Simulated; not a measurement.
CH₄AlBrOS (`C[O][Al]([SH])[Br]`) at its PBE0-D4/def2-TZVP geometry, where that method's forces vanish. Total charge 0; spin multiplicity 1.

| atom | x (Å) | y (Å) | z (Å) |
| --- | --- | --- | --- |
| C1 | 0.074 | -0.707 | -1.456 |
| O2 | 0.251 | -0.418 | -0.097 |
| Al3 | -0.259 | 0.776 | 0.956 |
| S4 | 0.358 | 0.709 | 3.026 |
| Br5 | -1.578 | 2.449 | 0.243 |
| H6 | -0.390 | -1.692 | -1.568 |
| H7 | -0.560 | 0.032 | -1.959 |
| H8 | 1.045 | -0.728 | -1.960 |
| H9 | 1.058 | -0.421 | 2.815 |

For each bond, give half the difference of the two atoms' forces along it (eV/Å; positive pushes the atoms apart) under PBE-D4, r2SCAN-D4, B3LYP-D4, ωB97M-V in def2-TZVPP. (Estimate.)

The calculation gave: 
```
   bond  length (Å)  PBE-D4  r2SCAN-D4  B3LYP-D4  ωB97M-V
  C1–O2       1.401    0.20       0.29      0.32     0.31
  C1–H6       1.094    0.09      -0.06     -0.10    -0.13
  C1–H7       1.096    0.07      -0.06     -0.09    -0.11
  C1–H8       1.094    0.09      -0.06     -0.10    -0.13
 O2–Al3       1.671    0.19      -0.05     -0.08    -0.05
 Al3–S4       2.162    0.05       0.02      0.03    -0.02
Al3–Br5       2.246    0.05       0.00      0.08    -0.01
  S4–H9       1.346    0.25       0.00     -0.02    -0.09
```

B3LYP here is the variant with VWN-RPA as its local correlation; programs differ in this.

Program: an electronic-structure code.

Wall-clock times of runs on this molecule (9 atoms): PBE-D4/def2-TZVPP single point, 2.5 s; PBE0-D4/def2-TZVPP single point, 3.2 s; B3LYP-D4/def2-TZVPP single point, 4.9 s; B97M-V/def2-TZVPP single point, 10 s; PBE0-D4/def2-TZVP relaxation, 45 s; PBE0-D4/def2-TZVP vibrational analysis, 2.3 min. They ran on 4 threads (processor not recorded). The program was a development build.
